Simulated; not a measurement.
Task: The astatine ion At+ is in [Hg] 6p4. Method: non-relativistic Kohn-Sham, PBE, spin-polarised, spherical densities, point nucleus; computed with a radial shooting solver on a logarithmic mesh with Libxc functionals. Open shells are filled with parallel spins first. One electron is removed from 6p, 6s, 5p, 5d in turn, with full relaxation. Which removal costs least, and what does each cost?

Result: 6p 17.519 eV; 6s 26.784 eV; 5d 60.560 eV; 5p 126.47 eV. The 6p electron leaves first.

Time and hardware: 5 timed runs behind this needed 0.24 to 0.25 s of wall time each (median 0.24 s), on one thread (processor not recorded).
